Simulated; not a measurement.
Q: All-electron calculation, scalar-relativistic Kohn-Sham, exchange-only LDA, spin-polarised, spherical densities, finite nucleus; open shells are filled with parallel spins first (spin-orbit coupling, left out, can overturn this in heavy ions); Fermi nuclear charge, rms radius of each element as measured or else 0.836 A^(1/3) + 0.57 fm. Program: a radial shooting solver on a logarithmic mesh with Libxc functionals. Response by self-consistent Sternheimer equations with the Hartree and adiabatic exchange-only LDA kernel, the relativistic mass of each level held fixed and spin-orbit coupling left out. For heavy and open-shell atoms this level of theory can miss by tens of per cent. Rank Al+, O+, Os2+, Mn, Er3+, Pa+ (NIST ground configurations) by static dipole polarisability, largest first.

A: Pa+ 86.75, Mn 80.22, Al+ 23.92, Os2+ 12.10, Er3+ 5.129, O+ 2.780 bohr^3.

Timing: 6 timed runs behind this took 0.51 to 4.7 s of wall time each (median 2.3 s), on one thread (processor not recorded).
